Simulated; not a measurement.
Q: Calculated with a radial shooting solver on a logarithmic mesh with Libxc functionals: scalar-relativistic Kohn-Sham, LDA (Slater exchange, VWN5 correlation), spin-polarised, spherical densities, finite nucleus; open shells are filled with parallel spins first (spin-orbit coupling, left out, can overturn this in heavy ions); Fermi nuclear charge, rms radius of each element as measured or else 0.836 A^(1/3) + 0.57 fm. Response by self-consistent Sternheimer equations with the Hartree and adiabatic LDA kernel, the relativistic mass of each level held fixed and spin-orbit coupling left out. For heavy and open-shell atoms this level of theory can miss by tens of per cent. Estimate the static dipole polarisabilities of Rn ([Rn]) and Zn+ ([Ar] 3d10 4s1) and the C6 coefficients of the three pairs.

A: alpha = 35.61 and 16.02 bohr^3; C6 = 440.1 (Rn-Rn), 170.5 (Rn-Zn+), 66.93 (Zn+-Zn+) hartree bohr^6.

Timing: of two timed runs behind this, the shorter needed 1.4 s of wall time and the longer 3.8 s, on one thread (processor not recorded).
